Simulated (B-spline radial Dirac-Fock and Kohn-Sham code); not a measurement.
These are calculated numbers from a radial finite-basis atomic code; the model is independent-particle radiative and Coulomb Auger rates from relativistic LDA hole-state orbitals, with Dirac-Fock energies. Free neutral atoms.

Task: Order these holes by fluorescence yield, smallest first.
A. Sr L3 (2p3/2)
B. Ag M4 (3d3/2)
C. Ts M4 (3d3/2)
D. Si K (1s)
E. Sb K (1s)

Result: B (0.000249), A (0.0257), D (0.0505), C (0.113), E (0.868).
